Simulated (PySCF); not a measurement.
Someone meant to run PySCF with WB97X/6-31G on CH7ClO2Si2, singlet, at a GFN2-xTB geometry.

Input for PySCF:
```python
from pyscf import gto, scf, dft

mol = gto.Mole()
mol.atom = '''
    Si    1.217264   -0.249537   -0.639911
    Cl    1.571520   -1.906643    0.491170
    Si   -0.773219    0.715668   -0.017348
    C    -2.309165   -0.398809   -0.224653
    O    -0.771549    1.338547    1.499236
    O    -0.819658    2.011962   -0.995219
    H     2.421445    0.570956   -0.463072
    H     1.252213   -0.725233   -2.026590
    H    -2.202706   -1.333174    0.319674
    H    -3.211227    0.088898    0.138909
    H    -2.472619   -0.651341   -1.267787
    H    -0.742525    0.775893    2.266741
    H    -1.392390    2.749874   -0.800366
'''
mol.basis = '6-31g'
mol.charge = 0
mol.spin = 0
mol.verbose = 4
mol.build()

mf = dft.RKS(mol)
mf.xc = 'wb97x'
mf.omega = 0
mf.kernel()
```

The log (banner, timings and long lists left out):

```
PySCF version 2.14.0

[INPUT] verbose = 4
[INPUT] num. atoms = 13
[INPUT] num. electrons = 74
[INPUT] charge = 0
[INPUT] spin (= nelec alpha-beta = 2S) = 0
[INPUT] symmetry False subgroup None
[INPUT] Mole.unit = angstrom
[INPUT] Symbol           X                Y                Z      unit          X                Y                Z       unit  Magmom
[INPUT]  1 Si     1.217264000000  -0.249537000000  -0.639911000000 AA    2.300295581293  -0.471556587946  -1.209256534097 Bohr   0.0
[INPUT]  2 Cl     1.571520000000  -1.906643000000   0.491170000000 AA    2.969742399276  -3.603033087319   0.928176780603 Bohr   0.0
[INPUT]  3 Si    -0.773219000000   0.715668000000  -0.017348000000 AA   -1.461172144310   1.352416516115  -0.032782968809 Bohr   0.0
[INPUT]  4 C     -2.309165000000  -0.398809000000  -0.224653000000 AA   -4.363689426431  -0.753639786012  -0.424532643062 Bohr   0.0
[INPUT]  5 O     -0.771549000000   1.338547000000   1.499236000000 AA   -1.458016301682   2.529487234858   2.833145436088 Bohr   0.0
[INPUT]  6 O     -0.819658000000   2.011962000000  -0.995219000000 AA   -1.548929135809   3.802057153032  -1.880691343964 Bohr   0.0
[INPUT]  7 H      2.421445000000   0.570956000000  -0.463072000000 AA    4.575867875697   1.078950469177  -0.875079255955 Bohr   0.0
[INPUT]  8 H      1.252213000000  -0.725233000000  -2.026590000000 AA    2.366339619620  -1.370491746497  -3.829700066782 Bohr   0.0
[INPUT]  9 H     -2.202706000000  -1.333174000000   0.319674000000 AA   -4.162511072936  -2.519333736391   0.604096309144 Bohr   0.0
[INPUT] 10 H     -3.211227000000   0.088898000000   0.138909000000 AA   -6.068339553809   0.167992873022   0.262499966237 Bohr   0.0
[INPUT] 11 H     -2.472619000000  -0.651341000000  -1.267787000000 AA   -4.672572720396  -1.230856103700  -2.395770214284 Bohr   0.0
[INPUT] 12 H     -0.742525000000   0.775893000000   2.266741000000 AA   -1.403168890643   1.466225271967   4.283519685323 Bohr   0.0
[INPUT] 13 H     -1.392390000000   2.749874000000  -0.800366000000 AA   -2.631235758583   5.196508737062  -1.512472539414 Bohr   0.0

nuclear repulsion = 458.559239010888
number of shells = 50
number of NR pGTOs = 232
number of NR cGTOs = 80
basis = 6-31g
ecp = {}

******** <class 'pyscf.dft.rks.RKS'> ********
method = RKS
initial guess = minao
damping factor = 0
level_shift factor = 0
DIIS = <class 'pyscf.scf.diis.CDIIS'>
diis_start_cycle = 1
diis_space = 8
diis_damp = 0
SCF conv_tol = 1e-09
SCF conv_tol_grad = None
SCF max_cycles = 50
direct_scf = True
direct_scf_tol = 1e-13
XC library pyscf.dft.libxc version 7.1.2
    S. Lehtola, C. Steigemann, M. J. T. Oliveira, and M. A. L. Marques,  SoftwareX 7, 1–5 (2018)
XC functionals = wb97x
    J.-D. Chai and M. Head-Gordon,  J. Chem. Phys. 128, 084106 (2008)
radial grids:
    Treutler-Ahlrichs [JCP 102, 346 (1995); DOI:10.1063/1.469408] (M4) radial grids

becke partition: Becke, JCP 88, 2547 (1988); DOI:10.1063/1.454033
pruning grids: <function nwchem_prune>
grids dens level: 3
symmetrized grids: False
atomic radii adjust function: <function treutler_atomic_radii_adjust>
small_rho_cutoff = 0
Set gradient conv threshold to 3.16228e-05
Initial guess from minao.
tot grids = 168184
init E= -1300.26291352697
  HOMO = -0.573533212215848  LUMO = -0.210697567419193  gap/eV = 9.87326
cycle= 1 E= -1300.47514301238  delta_E= -0.212  |g|= 1.16  |ddm|= 3.83
  HOMO = -0.572255333116075  LUMO = -0.0375688539085262  gap/eV = 14.54956
cycle= 2 E= -1300.75928162859  delta_E= -0.284  |g|= 0.47  |ddm|= 1.43
  HOMO = -0.622226935841557  LUMO = -0.021273386905952  gap/eV = 16.35278
cycle= 3 E= -1300.80500069103  delta_E= -0.0457  |g|= 0.0608  |ddm|= 0.384
  HOMO = -0.625300569813221  LUMO = -0.0128474508175072  gap/eV = 16.66570
cycle= 4 E= -1300.80680477679  delta_E= -0.0018  |g|= 0.0119  |ddm|= 0.126
  HOMO = -0.624870367220654  LUMO = -0.0134076108473649  gap/eV = 16.63875
cycle= 5 E= -1300.80687940406  delta_E= -7.46e-05  |g|= 0.00369  |ddm|= 0.0244
  HOMO = -0.624992879088449  LUMO = -0.0134720517951252  gap/eV = 16.64033
cycle= 6 E= -1300.80688689149  delta_E= -7.49e-06  |g|= 0.000843  |ddm|= 0.00805
  HOMO = -0.62493162792403  LUMO = -0.0133933858946804  gap/eV = 16.64080
cycle= 7 E= -1300.80688728958  delta_E= -3.98e-07  |g|= 0.000212  |ddm|= 0.00176
  HOMO = -0.624928336173647  LUMO = -0.013396732411322  gap/eV = 16.64062
cycle= 8 E= -1300.80688731116  delta_E= -2.16e-08  |g|= 5.87e-05  |ddm|= 0.000404
  HOMO = -0.624928247326615  LUMO = -0.0133982388769616  gap/eV = 16.64058
cycle= 9 E= -1300.80688731271  delta_E= -1.55e-09  |g|= 1.37e-05  |ddm|= 0.000108
  HOMO = -0.624926238853781  LUMO = -0.0133972816576169  gap/eV = 16.64055
cycle= 10 E= -1300.80688731282  delta_E= -1.16e-10  |g|= 3.69e-06  |ddm|= 3.79e-05
  HOMO = -0.624926206436123  LUMO = -0.0133970831602037  gap/eV = 16.64056
Extra cycle  E= -1300.80688731285  delta_E= -2.32e-11  |g|= 1.71e-06  |ddm|= 7.63e-06
converged SCF energy = -1300.80688731285
```

Task: Find the mistake and give the fix.

Result: mf.omega = 0 was set on a range-separated functional. The run ends without an error, but with the wrong result: -1300.80689 Eh against -1231.79602 Eh for the correct input (-69.01 Eh). Mend: drop the line.
```diff
 mf.xc = 'wb97x'
-mf.omega = 0
 mf.kernel()
```
